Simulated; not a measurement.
Reactions of ClFH₄OSi₂ (`O[SiH](Cl)[SiH2]F`).

Gas-phase electronic energies from the program, PBE0-D4/def2-TZVP geometries. CCSD(T)/CBS adds triple-zeta CCSD(T) − MP2 to the extrapolated MP2 energy (def2 sets, frozen cores). This one scheme is used for every species. Double bonds are as drawn, so ΔE can hold a change between cis and trans. Functionals use def2-TZVPP. B3LYP here is the variant with VWN-RPA as its local correlation; programs differ in this. def2 core potentials past Kr. For Ge, In, Sn outer-core shells are correlated without core-valence functions, which leaves a few kJ/mol of doubt a bond. Scalar relativity is left out up to krypton. One conformer a species, not always the lowest.

```tsv
reaction	PBE0-D4 (kJ/mol)	HF/CBS(def2) (kJ/mol)	MP2/CBS(def2) (kJ/mol)	B3LYP-D4 (kJ/mol)
`O[SiH](Cl)[SiH2]F` + `[SiH3]C[CH2][GeH3]` → `F[SiH2]CC[SiH3]` + `O[SiH](Cl)[GeH3]`	-41	-38	-41	-41
`O[SiH](Cl)[SiH2]F` + `[NH2][GeH]([F])[Cl]` → `F[SiH2][GeH]([F])[Cl]` + `N[SiH](O)Cl`	-64	-69	-68	-69
`O[SiH](Cl)[SiH2]F` + `FC[BH][SnH3]` → `F[SiH2][BH][SnH3]` + `O[SiH](Cl)CF`	25	15	18	23
`O[SiH](Cl)[SiH2]F` + `O[SiH](O)N[SiH](O)Cl` → `O[SiH](O)N[SiH2]F` + `O[Si@@H](Cl)[Si@@H](O)Cl`	3	2	0	2
`O[SiH](Cl)[SiH2]F` → `O[Si](F)([SiH3])Cl`	-41	-36	-38	-39
`O[SiH](Cl)[SiH2]F` + `N/C(O)=C\F` → `O/C(=C\F)[SiH2]F` + `N[SiH](O)Cl`	-119	-145	-152	-130
`O[SiH](Cl)[SiH2]F` + GeH₄ → `O[SiH](Cl)[GeH3]` + `F[SiH3]`	-21	-25	-32	-23
`O[SiH](Cl)[SiH2]F` + `N#[C][In]([Cl])[Cl]` → `N#C[SiH](Cl)[SiH2]F` + `[OH][In]([Cl])[Cl]`	63	82	61	61
`O[SiH](Cl)[SiH2]F` + `O[SiH2][Si](O)(Cl)Cl` → `O[SiH](Cl)[Si](O)(Cl)Cl` + `O[SiH2][SiH2]F`	1	2	0	0
`O[SiH](Cl)[SiH2]F` + `F[Si](F)(Cl)O[SiH2]Cl` → `O[SiH](Cl)O[Si](F)(F)Cl` + `F[SiH2][SiH2]Cl`	-17	-18	-15	-15
```

(1) Give the CCSD(T)/CBS values in the same order. (Estimate.)

Largest T1 diagnostic: 0.014, for `[OH][In]([Cl])[Cl]`.

Answers

(1) The calculation gave: -40, -66, 17, 1, -40, -142, -28, 63, 0, -17 kJ/mol.

Wall-clock times of runs on species here (5 to 14 atoms): PBE0-D4/def2-TZVPP single point (27 runs), 0.55 to 14 s each on 2 to 4 threads, plus one NVIDIA H100 GPU for 8 of the runs; PBE0-D4/def2-TZVP vibrational analysis (13 runs), 7.5 s to 4.4 min each on 2 to 4 threads, plus one NVIDIA H100 GPU for one of the runs. They ran on various AMD EPYC, Arm Neoverse and Intel Xeon processors (where recorded). Some hosts and some GPUs were shared with other jobs. The program was a development build.
